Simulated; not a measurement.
Consider the cleavage of the Si–Si bond: `F[Si](F)(Cl)[SiH2]Cl` + `CCS` → `CCS[SiH2]Cl` + `F[SiH](F)Cl`.

Calculated with an electronic-structure code (gas phase, PBE0-D4/def2-TZVP geometries, no zero-point term in ΔE). CBS: MP2 limit from def2 TZ/QZ plus the TZ coupled-cluster correction, frozen cores. Functionals use def2-TZVPP. Each species was taken in one conformer, which may not be the lowest.

`F[Si](F)(Cl)[SiH2]Cl`:

Z-matrix (Å, degrees):
```
Si
F 1 1.585
Cl 1 2.028 2 108.3
F 1 1.583 2 106.8 3 -116.3
Si 1 2.336 2 110.5 3 122.6
Cl 5 2.051 1 107.3 2 -178.1
H 5 1.482 1 109.8 2 -59.5
H 5 1.482 1 110.8 2 62.7
```

`CCS`:

```xyz
9

C     0.135    0.801    0.518
C     0.120   -0.663    0.130
S     0.101   -0.955   -1.658
H     0.988    1.314    0.071
H     0.196    0.909    1.605
H    -0.774    1.305    0.182
H     1.030   -1.164    0.471
H    -0.721   -1.189    0.586
H    -1.076   -0.358   -1.905
```

`CCS[SiH2]Cl`:

```xyz
12

C    -0.776    1.475    0.061
C     0.193    0.783   -0.872
S     1.587   -0.043   -0.021
Si    0.646   -1.775    0.725
Cl   -0.152   -2.924   -0.789
H    -1.548    1.991   -0.517
H    -0.263    2.211    0.683
H    -1.273    0.763    0.723
H     0.679    1.500   -1.535
H    -0.305    0.047   -1.505
H    -0.490   -1.481    1.629
H     1.701   -2.547    1.417
```

`F[SiH](F)Cl`:

```xyz
5

F     0.071   -0.963   -1.264
Si    0.052    0.057   -0.062
F     1.427   -0.076    0.699
Cl   -1.446   -0.439    1.197
H    -0.104    1.422   -0.570
```

```tsv
level	ΔE (kcal/mol)
ωB97X-V	-17.5
PBE	-15.5
PBE0	-16.7
SCS-MP2/def2-QZVPP	-20.6
```

**Question.** What does CCSD(T)/CBS give? (Estimate.)

**Answer.** The calculation gave: -19.1 kcal/mol. The listed levels differ from it by 1.6, 3.6, 2.4, -1.5 kcal/mol.

Largest T1 diagnostic among the species: 0.011.

From PBE to PBE0 (25 % exact exchange), in def2-TZVPP and without D4, ΔE moves by −1.1 kcal/mol.

CCSD(T)/CBS has its own doubt, a few kJ/mol and more with outer-core shells, so smaller differences from it don't rank the levels.

Wall-clock times of runs on species here (5 to 12 atoms): PBE0-D4/def2-TZVPP single point (4 runs), 1.6 to 4.3 s each; wB97X-V/def2-TZVPP single point (4 runs), 3.7 to 10 s each; MP2/def2-QZVPP single point (4 runs), 9.5 to 36 s each; PBE0-D4/def2-TZVP relaxation (4 runs), 11 to 63 s each; PBE0-D4/def2-TZVP vibrational analysis (3 runs), 50 s to 2.3 min each; CCSD(T)/def2-TZVPP single point (4 runs), 15 s to 4.1 min each. They ran on 2 to 4 threads of Arm Neoverse V2 or Intel Xeon Platinum 8259CL (where recorded). Some hosts were shared with other jobs. The program was a development build.
